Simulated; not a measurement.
Reactions of CH7ClOSi2 (`C[SiH](Cl)[SiH2]O`).

Isolated molecules relaxed with PBE0-D4/def2-TZVP; ΔE leaves out vibrations. CBS: MP2 limit from def2 TZ/QZ plus the TZ coupled-cluster correction, frozen cores. This one scheme is used for every species. DFT in def2-TZVPP. Elements past krypton have def2 core potentials. For I, Mg, Se outer-core shells are correlated without core-valence functions, which leaves a few kJ/mol of doubt a bond. Scalar relativity is left out up to krypton. One conformer a species, not always the lowest. Close contacts that the SMILES don't draw, and that count in the energies: Al···Cl 2.52 Å in `C[SiH](Cl)[SiH2][AlH2]`.

| reaction | HF/CBS(def2) (kJ/mol) | CCSD/CBS(def2) (kJ/mol) | r2SCAN-D4 (kJ/mol) | PBE-D4 (kJ/mol) | CCSD(T)/CBS(def2) (kJ/mol) |
| --- | --- | --- | --- | --- | --- |
| `C[SiH](Cl)[SiH2]O` + `[AlH3]` → `C[SiH](Cl)[SiH2][AlH2]` + H₂O | 87 | 42 | 30 | 12 | 34 |
| `C[SiH](Cl)[SiH2]O` → `C[Si](O)([SiH3])Cl` | -22 | -23 | -24 | -23 | -23 |
| `C[SiH](Cl)[SiH2]O` + H₂O → `O[SiH2][SiH](O)Cl` + CH₄ | -113 | -95 | -99 | -89 | -93 |
| `C[SiH](Cl)[SiH2]O` + H₂Se → `O[SiH2][SeH]` + `C[SiH2]Cl` | -89 | -80 | -74 | -64 | -79 |
| `C[SiH](Cl)[SiH2]O` → `C[SiH](O)Cl` + `[SiH2]` | 179 | 202 | 230 | 224 | 207 |
| `C[SiH](Cl)[SiH2]O` + H₂ → `C[SiH2][SiH2]O` + HCl | 70 | 81 | 89 | 85 | 85 |
| `C[SiH](Cl)[SiH2]O` + HI → `O[SiH2]I` + `C[SiH2]Cl` | -119 | -106 | -99 | -87 | -104 |
| `C[SiH](Cl)[SiH2]O` + H₂ → `C[SiH2]Cl` + `O[SiH3]` | -64 | -32 | -18 | -7 | -26 |
| `C[SiH](Cl)[SiH2]O` + `NBO` → `OBN[SiH2]O` + `C[SiH2]Cl` | -83 | -68 | -58 | -42 | -66 |
| `C[SiH](Cl)[SiH2]O` + `[OH][Mg][SH]` → `C[S][Mg][OH]` + `O[SiH2][SiH2]Cl` | 76 | 82 | 85 | 80 | 82 |

Largest T1 diagnostic: 0.014, for `[SiH2]`.

Wall times of runs on species here (2 to 13 atoms): PBE-D4/def2-TZVPP single point (23 runs), 0.1 to 12 s each; r2SCAN-D4/def2-TZVPP single point (23 runs), 0.2 to 20 s each; PBE0-D4/def2-TZVP relaxation (23 runs), 0.15 s to 1.9 min each; PBE0-D4/def2-TZVP vibrational analysis (20 runs), 0.15 s to 3.6 min each. They ran on 2 to 4 threads of various AMD EPYC, Arm Neoverse and Intel Xeon processors (where recorded). Some hosts were shared, and the program was a development build.
